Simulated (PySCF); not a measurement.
## Radial density of Fr⁴⁴⁺ (francium, charge +44)

M06-L, [Kr] 4d7, high-spin 4F determinant. Computed with PySCF 2.14 in an even-tempered Gaussian basis (18 s from 5 bohr⁻², ratio 2.5; 14 p from 6.4 bohr⁻², ratio 2.5; 9 d from 6.4 bohr⁻², ratio 2.5; 4 f from 31 bohr⁻², ratio 2.7; 3 g from 46 bohr⁻², ratio 2.7), with scalar relativity by spin-free X2C-1e.

```csv
r (bohr),4πr²ρ (e/bohr),4πr²(ρα − ρβ)
0.0152,112.4,0.0137
0.0256,122.2,0.1410
0.0431,167.9,1.0385
0.0724,132.9,3.8736
0.122,153.9,3.2311
0.205,73.01,1.5824
0.345,63.51,11.6486
0.580,5.950,1.2626
0.975,0.01578,0.0042
```

Densities and radii are taken from the X2C orbitals without a picture-change correction, which distorts them close to the nucleus.

Spin-orbit coupling is strong in this species (close to jj coupling), so the high-spin LS determinant is a model state, not a physical level.

The PySCF run behind this took 4.4 s of wall time on 2 threads of Arm Neoverse V2. The host was shared, so the time is rough. Work shared with other runs, such as the integrals, isn't counted.
